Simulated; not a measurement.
Consider the formal hydrolysis of a C–Si bond: `O[Si@H](F)C[Si@H](O)F` + H₂O → `OC[SiH](O)F` + `O[SiH2]F`.

Gas-phase electronic energies from the program, PBE0-D4/def2-TZVP geometries. CCSD(T)/CBS adds triple-zeta CCSD(T) − MP2 to the extrapolated MP2 energy (def2 sets, frozen cores). This one scheme is used for every species. Functionals use def2-TZVPP. One conformer a species, not always the lowest.

Problem. Is it downhill or uphill in electronic energy at CCSD(T)/CBS, and by how much? (Best estimate.)

Solution. Computed: Uphill: ΔE = +151.5 kJ/mol.

Problem. What do these levels give: B2PLYP, PBE0, HF/def2-TZVPP, SCS-MP2/def2-TZVPP, CCSD(T)/def2-TZVPP, CCSD/CBS(def2)? (An estimate is asked.)

Solution. Computed: B2PLYP 138.1, PBE0 141.5, HF/def2-TZVPP 124.6, SCS-MP2/def2-TZVPP 142.7, CCSD(T)/def2-TZVPP 146.7, CCSD/CBS(def2) 149.1 kJ/mol.

Largest T1 diagnostic among the species: 0.012.

The D4 term adds +12.1 kJ/mol with B3LYP and +6.9 kJ/mol with PBE0; it sums over pairs of atoms, weighted by their polarisabilities, and B3LYP, whose exchange is more repulsive, gets the larger term. In def2-TZVPP, CCSD(T) changes the Hartree–Fock value by +22.1 kJ/mol (the triples alone add +2.4 kJ/mol) and MP2 changes it by +30.5 kJ/mol.

B3LYP here is the variant with VWN-RPA as its local correlation; programs differ in this.

Wall times of runs on species here (3 to 13 atoms): PBE0-D4/def2-TZVPP single point (4 runs), 0.2 to 2.7 s each on 2 to 4 threads, plus one NVIDIA H100 GPU for one of the runs; PBE0-D4/def2-TZVP vibrational analysis (3 runs), 0.8 to 91 s each on 2 to 4 threads. They ran on AMD EPYC 7R13 or Arm Neoverse V1 (where recorded). Some hosts and some GPUs were shared, so the times are rough. The program was a development build.
